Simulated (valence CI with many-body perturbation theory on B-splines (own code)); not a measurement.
**Questions on Og86+**

Method: configuration interaction combined with many-body perturbation theory (CI+MBPT): four valence electrons over a frozen Dirac-Fock core [Ar] 3d10, radial functions for each j: 11 s, 11 p, 9 d, 7 f, 5 g, 2 h, 1 i, with the one-electron correlation potential Σ1 (screened to all orders), the two-electron term Σ2, the three-electron term Σ3, Breit, model QED; selected single and double excitations, second order for the rest (own B-spline code, finite nucleus).

No measured spectrum was set against this ion. As an estimate, large intervals hold to a few tenths of a per cent, small ones and those within an open d or f shell to about a per cent. The list stops below the first excitations out of the core. The start configuration was taken from a lighter ion of the sequence.

Levels are named by their leading jj configuration (3d3/2^4 stands for four electrons in 3d with j = 3/2), which in mixed levels can hold well under half, so a name can repeat and another be missing.

Rates and lifetimes use the calculated energies. Strong lines usually hold to 10 to 20 %, long lifetimes can be off by a factor of two.

**Question.** What is the ground level?

**Answer.** (4s^2 4p1/2^2) J=0, composition 67 % 4s2.4p2 3P + 33 % 4s2.4p2 1S.

**Question.** How well does LS coupling describe the low levels?

**Answer.** Among the lowest 20 levels the leading LS term, summed over configurations, holds 51 % on average. For single configurations the figures are 50 % in LS and 99 % in jj coupling. Terms mix most in the J = 2 level at 154.69 Ry, where the leading one holds 26 %.

**Question.** Where does the other parity begin?

**Answer.** At (4s 4p1/2^2 4p3/2) J=2, 112.66 Ry.

**Question.** What is the ionisation energy?

**Answer.** 9008.1 eV.

**Question.** Name the longest-lived excited levels whose lifetime is computed, and their main decay.

**Answer.** (4s^2 4p1/2 4p3/2) J=2 at 96.82 Ry lives 226 ps, mostly by E2 to (4s^2 4p1/2^2) J=0; (4s^2 4p1/2 4p3/2) J=1 at 96.32 Ry lives 90.9 ps, mostly by M1 to (4s^2 4p1/2^2) J=0.

The calculation behind this took 3.7 min of wall time on one thread of Arm Neoverse V2. The host was shared with other jobs, which can slow a run.
